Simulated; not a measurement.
Input (SVWN5/def2-TZVPD):

Input:
```yaml
crystal:
  periodic: [false, false, false]
  atoms:
    - {symbol: C, position_ang: [-2.87057801, 0.17719764, -0.18765672]}
    - {symbol: C, position_ang: [-2.26902213, -1.08237552, -0.09791864]}
    - {symbol: C, position_ang: [-0.90277900, -1.10308640, -0.01122788]}
    - {symbol: C, position_ang: [-0.09622417, -0.00435635, -0.00586580]}
    - {symbol: C, position_ang: [-0.69941840, 1.24997935, -0.09549082]}
    - {symbol: C, position_ang: [-2.08550486, 1.32597610, -0.18570824]}
    - {symbol: Br, position_ang: [1.79990757, -0.17390200, 0.12025404]}
    - {symbol: H, position_ang: [-3.94814045, 0.25276299, -0.25847278]}
    - {symbol: H, position_ang: [-2.86126090, -1.98831542, -0.09776652]}
    - {symbol: H, position_ang: [-0.09048265, 2.14414676, -0.09410844]}
    - {symbol: H, position_ang: [-2.55572157, 2.29796668, -0.25533492]}
basis:
  gaussian:
    orbitals: def2-TZVPD
hamiltonian:
  xc: {name: SVWN5}
magnetization: {spin_polarized: true, initial_magnetization: 1}
output: {forces: true}
```

Output:

```
Functional definition: SVWN5
integrals: 0.36 GiB planned
1668 factors; their error is unknown
0.22 GiB of the device are held for the grids
2.24 GiB of device memory are held for the factors and their scratch space
mean field: 2.61 GiB planned
mean field evaluation 1: about -76135.4552 eV, gradient 8.6e1 eV
mean field evaluation 2: about -74952.6292 eV, gradient 3.8e2 eV
mean field evaluation 4: about -76152.2426 eV, gradient 6.3e1 eV
mean field evaluation 8: about -76179.2850 eV, gradient 2.2e0 eV
mean field evaluation 16: about -76179.2593 eV, gradient 7.9e-2 eV
mean field evaluation 32: about -76176.9483 eV, gradient 2.1e-1 eV
mean field -76179.25935388 eV, -2799.5361450986 hartree, gradient 6.6e-5 eV, S^2 0.755536; 3 other end points of the search recorded, 0 dependent functions left out
the calculation of the forces begins
reference -76179.25941203 eV, -2799.5361472354 hartree; 38, 37 occupied and 277, 278 virtual orbitals, 1668 factors
Total energy: -76179.25941203 eV, -2799.5361472354 hartree
Atom 0 at    -2.870578     0.177198    -0.187657 Å, force     0.621138     0.040917     0.037337 eV/Å
Atom 1 at    -2.269022    -1.082376    -0.097919 Å, force     0.509893     0.436242     0.014044 eV/Å
Atom 2 at    -0.902779    -1.103086    -0.011228 Å, force    -0.134490     0.369023    -0.023668 eV/Å
Atom 3 at    -0.096224    -0.004356    -0.005866 Å, force     0.132904    -0.147564     0.014435 eV/Å
Atom 4 at    -0.699418     1.249979    -0.095491 Å, force    -0.373758    -0.526453    -0.001771 eV/Å
Atom 5 at    -2.085505     1.325976    -0.185708 Å, force     0.291827    -0.609447     0.043468 eV/Å
Atom 6 at     1.799908    -0.173902     0.120254 Å, force    -0.477365     0.060202    -0.032474 eV/Å
Atom 7 at    -3.948140     0.252763    -0.258473 Å, force    -0.412979     0.011756    -0.026431 eV/Å
Atom 8 at    -2.861261    -1.988315    -0.097767 Å, force    -0.262733    -0.356454    -0.001807 eV/Å
Atom 9 at    -0.090483     2.144147    -0.094108 Å, force     0.281255     0.355297     0.003018 eV/Å
Atom 10 at    -2.555722     2.297967    -0.255335 Å, force    -0.175692     0.366481    -0.026152 eV/Å
Dipole moment:    -0.425432     0.189288    -0.034535 e Å
```

It need not be the lowest isomer of its formula.
